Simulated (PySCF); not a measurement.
This PySCF input asks for the NMR shieldings of `[CH3][Ge@@H]([F])[NH]C(C)(C)C`, C5H14FGeN; the geometry comes from GFN2-xTB.

```python
import basis_set_exchange as bse
import numpy as np
from pyscf import gto, dft
from pyscf.prop import nmr

atoms = """
C     3.423325    0.023231    0.510379
Ge    1.789738    0.325056   -0.546151
F     1.820120   -0.921157   -1.834495
N     0.322290    0.126152    0.473906
C    -1.073532   -0.005829    0.065432
C    -1.954676    0.461783    1.229370
C    -1.314840    0.878134   -1.153091
C    -1.395650   -1.463037   -0.282893
H     4.297449    0.082559   -0.130858
H     3.517434    0.766032    1.295850
H     3.397805   -0.964861    0.962704
H     1.705857    1.561596   -1.400875
H     0.482843   -0.399311    1.323273
H    -1.711688    1.488757    1.491557
H    -1.795541   -0.164782    2.104940
H    -3.004796    0.408893    0.953831
H    -0.709767    0.525539   -1.987403
H    -1.037132    1.905278   -0.925111
H    -2.361751    0.848187   -1.442785
H    -2.425216   -1.559878   -0.618067
H    -1.250230   -2.102995    0.585561
H    -0.732455   -1.799960   -1.076707
"""
names = dict.fromkeys(["C", "Ge", "F", "N", "H"], "pcSseg-1")
basis = {el: gto.basis.parse(bse.get_basis(n, elements=[el], fmt="nwchem")) for el, n in names.items()}
mol = gto.M(atom=atoms, basis=basis, charge=0, verbose=0)
mf = dft.RKS(mol, xc="PBE0")
mf.grids.level = 2
mf.grids.alignment = dft.numint.BLKSIZE   # the property module wants whole blocks of grid points
mf.conv_tol = 1e-9
mf.kernel()

calc = nmr.RKS(mf)   # GIAO
C = mf.mo_coeff
Co = C[:, mf.mo_occ > 0]
resp = mf.gen_response(singlet=True, hermi=2)
def vind(x):   # induced exchange potential for any number of trial vectors
    d = np.einsum("pi,xij,qj->xpq", C, 2 * x.reshape(-1, C.shape[1], Co.shape[1]), Co, optimize=True)
    return np.einsum("xpq,pi,qj->xij", resp(d - d.transpose(0, 2, 1)), C, Co, optimize=True).ravel()
mo1, _ = nmr.rhf.solve_mo1(calc, with_cphf=vind)
sigma = calc.kernel(mo1)
for i, s in enumerate(sigma):   # ppm
    print("%2d %-2s %9.2f" % (i, mol.atom_pure_symbol(i), np.trace(s) / 3))
```

Question: What does it print?

Answer: 
```
 0 C     187.09
 1 Ge   1282.01
 2 F     348.65
 3 N     174.17
 4 C     133.46
 5 C     150.67
 6 C     156.07
 7 C     149.17
 8 H      31.02
 9 H      31.40
10 H      31.06
11 H      25.97
12 H      30.56
13 H      30.35
14 H      30.63
15 H      30.55
16 H      30.02
17 H      30.42
18 H      30.51
19 H      30.52
20 H      30.58
21 H      29.93
```

These numbers come from an equivalent density-fitted implementation of the same equations, which agrees with the script to about 0.01 ppm for H and up to a few tenths of a ppm for heavy atoms, so last digits may differ.

Relativistic effects, spin–orbit coupling among them, are left out; they matter for Ge and for the light atoms bonded to it.

Size and cost of the density-fitted run: 230 basis functions, 100 s wall time on 1 thread of an Arm Neoverse N1, shared host; peak memory 1.1 GiB.
